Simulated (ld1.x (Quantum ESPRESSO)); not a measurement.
## Configuration tests for rhodium (Rh) (TM)

```
Element                 : rhodium
Generator               : ld1.x (Quantum ESPRESSO) 7.5
Type                    : norm-conserving Troullier–Martins (Kleinman–Bylander form)
Functional              : PBEsol
Relativity              : scalar-relativistic
Frozen core             : [Ar] 3d10
Valence charge          : 17
Reference configuration : 4s2 4p6 4d8 5s0 5p1
Partial waves           : 4s (bound): rc 1.30 bohr; 4p (bound): rc 1.00 bohr; 4d (bound): rc 1.40 bohr
Local potential         : the d channel
Core correction         : Bessel-smoothed model core inside 0.65 bohr
```

Occupied shells without a wave of their own: 5p. They enter only through the test configuration that unscreens the potential, and ld1.x also counts them in the model core charge.

Energies are relative to the spin-unpolarised reference configuration 4s2 4p6 4d8 5s0 5p1; without spin polarisation the order of configurations can differ from experiment.

ld1.x takes every shell without a wave as core, so the model core holds the 5p electrons as well and exchange and correlation see them twice. This cancels in the reference configuration, but the file is broken for other ones, and its errors say nothing about a proper core correction.

| valence configuration | charge | ΔE all-electron (eV) | error AE − PS (meV) |
| --- | --- | --- | --- |
| 4s2 4p6 4d8 5s1 5p0 | 0 | -3.665 | +84 |
| 4s2 4p6 4d8 5s0 5p0 | +1 | 3.797 | -165 |
| 4s2 4p6 4d7 5s0 5p0 | +2 | 23.307 | -268 |
| 4s1 4p6 4d8 5s1 5p0 | +1 | 85.318 | +56 |
| 4s2 4p6 4d8 5s0.5 5p0 | +0.5 | -0.737 | -10 |
| 4s2 4p6 4d7 5s1 5p0 | +1 | 7.478 | +108 |
| 4s2 4p6 4d7 5s2 5p0 | 0 | -1.212 | +262 |

Levels in the configuration 4s2 4p6 4d7 5s1 5p0:

```tsv
level	all-electron (eV)	pseudo (eV)
4s	-94.142	-94.064
4p	-61.954	-61.902
4d	-16.708	-16.682
5s	-12.156	-12.415
```

The calculation behind this took 1.9 s (wall time) on one thread (processor not recorded).
